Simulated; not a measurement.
Species: neutral flerovium. Configuration: [Rn] 5f14 6d10 7s2 7p2 (a chosen configuration; the ground configuration is not known). Method: Dirac Kohn-Sham, PBEsol, spin-unpolarised, spherical densities, finite nucleus; open shells fill j = l - 1/2 first; Fermi nuclear charge, rms radius 6.1 fm (estimated from 0.836 A^(1/3) + 0.57 fm); computed with a radial shooting solver on a logarithmic mesh with Libxc functionals.

Unscreened Slater integrals over Kohn-Sham orbitals (cm^-1). Large and small components are both included. Empty in this configuration: 7p3/2.

integral,value
"F0(7p1/2,7p1/2)",70995
"F0(7p1/2,6d5/2)",85214
"G3(7p1/2,6d5/2)",18852
"F0(7p1/2,7s1/2)",78551
"G1(7p1/2,7s1/2)",50887
"F0(7p1/2,6d3/2)",86444
"G1(7p1/2,6d3/2)",22278
"F0(7p1/2,7p3/2)",54249
"G2(7p1/2,7p3/2)",21889
"F0(6d5/2,6d5/2)",122760
"F2(6d5/2,6d5/2)",64940
"F4(6d5/2,6d5/2)",43488
"F0(6d5/2,7s1/2)",100780
"G2(6d5/2,7s1/2)",36279
"F0(6d5/2,6d3/2)",127320
"F2(6d5/2,6d3/2)",67244
"G2(6d5/2,6d3/2)",66798
"G4(6d5/2,6d3/2)",44861
"F0(6d5/2,7p3/2)",59184
"F2(6d5/2,7p3/2)",16188
"G1(6d5/2,7p3/2)",6727.5
"G3(6d5/2,7p3/2)",5211.4
"F0(7s1/2,7s1/2)",89491
"F0(7s1/2,6d3/2)",102920
"G2(7s1/2,6d3/2)",31720
"F0(7s1/2,7p3/2)",57151
"G1(7s1/2,7p3/2)",19925
"F0(6d3/2,6d3/2)",132490
"F2(6d3/2,6d3/2)",70474
"F0(6d3/2,7p3/2)",59566
"F2(6d3/2,7p3/2)",14806
"G1(6d3/2,7p3/2)",4814.4
"G3(6d3/2,7p3/2)",4018.0
"F0(7p3/2,7p3/2)",45807
"F2(7p3/2,7p3/2)",23373

The run behind this took 0.26 s of wall time on one thread (processor not recorded).
